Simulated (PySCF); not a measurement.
Input of a run (PBE0-D3(BJ)/def2-SVP geometry optimisation, gas phase, def2 core potentials past Kr (PySCF 2.14.0)), started from GFN2-xTB:
```
{"job": {"xc": "PBE0", "basis": "def2-SVP", "d3": "d3bj", "grid": 1, "maxiter": 30, "shake": 0.03, "kind": "geom"}, "charge": 0, "multiplicity": 1}
Tc     0.133170    -0.003430    -0.218750
S      0.010550     0.010140     2.357870
H     -0.951250    -0.926500     2.504300
C      0.200750     0.109280    -2.192340
O      0.105160     0.092650    -3.357820
C      2.010690     0.107390     0.000550
O      3.154460     0.097370     0.273680
C     -1.834430     0.081210    -0.061870
O     -2.997050     0.082650     0.254800
C      0.052660     2.016430     0.037400
O      0.023970     3.118810     0.297370
C      0.106050    -1.877070    -0.031320
O      0.015890    -2.961020     0.158310
```

Output (energies in Eh, forces in Eh/bohr):
```
step   0  E = -1045.08070815  max force = 0.132816
step   1  E = -1045.10870060  max force = 0.014952
step   2  E = -1045.11047323  max force = 0.018626
step   3  E = -1045.11151798  max force = 0.004731
step   4  E = -1045.11170888  max force = 0.004372
step   5  E = -1045.11186847  max force = 0.002235
step   6  E = -1045.11190083  max force = 0.001405
step   7  E = -1045.11190637  max force = 0.000204
optimisation converged
```

Task: Summarise the run.

Result: The energy falls by 19.6 kcal/mol over 8 energy and gradient evaluations, the largest force component goes from 0.1328 to 2.0e-04 Eh/bohr, and the atoms move by 0.109 Å rms after alignment. The bond that changes most is Tc1–C12 (ends: technetium bonded to 5 C and S; carbon bonded to O and Tc), which lengthens by 0.107 Å. Bonds longer at the end by more than 0.005 Å: 4 of 12; shorter: 6. Among the angles that change most is Tc1–C8–O9, from 169.1° to 177.6°. The energy never rose by more than 1e-6 Eh on the way. The first step brought 90 % of the lowering.

Task: What are the final bond lengths?

Result: Tc1–S2 2.518 Å, Tc1–C4 1.935 Å, Tc1–C6 1.996 Å, Tc1–C8 1.990 Å, Tc1–C10 1.995 Å, Tc1–C12 1.991 Å, S2–H3 1.351 Å, C4–O5 1.145 Å, C6–O7 1.136 Å, C8–O9 1.137 Å, C10–O11 1.136 Å, C12–O13 1.137 Å. Numbering counts from 1 in the input's order; the species is Tc(SH)(CO)5 (`[O+]#[C-]->[Tc]([SH])(<-[C-]#[O+])(<-[C-]#[O+])(<-[C-]#[O+])<-[C-]#[O+]`).

The run used 194 basis functions and 70 SCF cycles in all. Hardware: one thread, AMD EPYC 7R43 (x86_64), shared host. Cost: 3.6 min, 0.93 GiB resident at most.

No frequency check.
